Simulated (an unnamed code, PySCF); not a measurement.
This unnamed-code input computes a PBE0/def2-TZVPD energy:

Unnamed-code input:
```yaml
crystal:
  periodic: [false, false, false]
  atoms:
    - {symbol: C, position_ang: [-0.60931432, -0.07150314, -0.00816678]}
    - {symbol: C, position_ang: [0.60862331, -0.07740318, 0.00545438]}
    - {symbol: H, position_ang: [-1.68778849, -0.07517656, -0.02038983]}
    - {symbol: H, position_ang: [1.68701490, -0.09152508, 0.01735328]}
    - {symbol: H, position_ang: [0.00491965, 1.06013952, 0.01931092]}
basis:
  gaussian:
    orbitals: def2-TZVPD
hamiltonian:
  xc: {name: PBE0}
total_charge: 1
output: {forces: true}
```

Problem. Write an input for the same energy in PySCF and say what it gives.

Solution. 
```python
from pyscf import gto, scf, dft

mol = gto.M(
    atom='''
    C    -0.60931432   -0.07150314   -0.00816678
    C     0.60862331   -0.07740318    0.00545438
    H    -1.68778849   -0.07517656   -0.02038983
    H     1.68701490   -0.09152508    0.01735328
    H     0.00491965    1.06013952    0.01931092
    ''',
    basis='def2-tzvpd',
    charge=1,
    spin=0,
    verbose=4,
)

mf = dft.RKS(mol, xc='pbe0').density_fit(auxbasis='def2-universal-jkfit')
mf.grids.level = 3
mf.conv_tol = 1e-9
mf.max_cycle = 100
mf.max_memory = 1500
mf.kernel()
if not mf.converged:
    mf = mf.newton()
    mf.kernel(mf.make_rdm1())
mf.analyze()
```
It gives -77.51247 Eh, and the unnamed code -77.51244 Eh, a difference of 0.03 mEh, from the treatment of integrals and grids.

It need not be the lowest isomer of its formula.
